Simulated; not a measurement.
Calculated with an electronic-structure code (gas phase, PBE0-D4/def2-TZVP geometries, no zero-point term in ΔE). CCSD(T)/CBS adds triple-zeta CCSD(T) − MP2 to the extrapolated MP2 energy (def2 sets, frozen cores). Each species was taken in one conformer, which may not be the lowest. Close contacts that the SMILES don't draw, and that count in the energies: Cl···B 2.11 Å in `BC(C)(Cl)Cl`.

`BCC(Cl)Cl` + `CC([SiH3])(Cl)Cl` → `BC(C)(Cl)Cl` + `[SiH3]CC(Cl)Cl`  (redistribution)

```tsv
species	MP2/CBS(def2) energy (Eh)
`BCC(Cl)Cl`	-1023.34537
`CC([SiH3])(Cl)Cl`	-1288.24158
`BC(C)(Cl)Cl`	-1023.35149
`[SiH3]CC(Cl)Cl`	-1288.24131
```

Problem. Work out ΔE.

Solution. ΔE = (-1023.35149) + (-1288.24131) − (-1023.34537) − (-1288.24158) = -0.00585 Eh = -3.7 kcal/mol. CCSD(T)/CBS gives -3.2 kcal/mol.

Largest T1 diagnostic among the species: 0.011.

From PBE to PBE0 (25 % exact exchange), in def2-TZVPP and without D4, ΔE moves by +1.7 kcal/mol. In def2-TZVPP, CCSD(T) changes the Hartree–Fock value by −6.1 kcal/mol (the triples alone add −1.3 kcal/mol) and MP2 changes it by −6.5 kcal/mol.

Wall times of runs on species here (10 to 11 atoms): PBE0-D4/def2-TZVPP single point (4 runs), 3.3 to 4.4 s each; CCSD(T)/def2-TZVPP single point (4 runs), 2.1 to 3.6 min each. They ran on 4 threads of Arm Neoverse V1. The hosts were shared, so the times are rough. The program was a development build.
